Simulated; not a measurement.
The numbers below are computed, except where a source is named.
Db3+, configuration [Rn] 5f14 6d2. Level of theory: Dirac Kohn-Sham, BLYP, spin-unpolarised, spherical densities, point nucleus; open shells fill j = l - 1/2 first (a radial shooting solver on a logarithmic mesh with Libxc functionals).

Radial electron density D(r) = 4 pi r^2 rho(r):

```
   r/bohr * D(r) (the largest magnitude, 210, reaches the edge; | marks zero)
 0.001874 |                        *
 0.002561 |                               *
  0.00347 |                                      *
 0.004703 |                                           *
 0.006374 |                                              *
 0.008639 |                                            *
  0.01171 |                                        *
  0.01587 |                                       *
   0.0215 |                                            *
  0.02914 |                                                    *
   0.0395 |                                                     *
  0.05353 |                                             *
  0.07313 |                                               *
  0.09911 |                                                      *
   0.1343 |                                           *
    0.182 |                                    *
   0.2467 |                                         *
   0.3344 |                         *
   0.4532 |               *
   0.6142 |              *
   0.8323 |         *
    1.128 |     *
    1.541 |  *
    2.089 |*
    2.831 *
    3.836 *
    5.199 *
    7.046 *
```

D(r) has 5 maxima, at r = 0.00658, 0.0342, 0.0983, 0.235, 0.536 bohr, and minima at 0.0148, 0.0604, 0.171, 0.475 bohr, inside which lie 2.16, 10.69, 30.41, 63.76 electrons.

The calculation behind this took 0.29 s of wall time on one thread (processor not recorded).
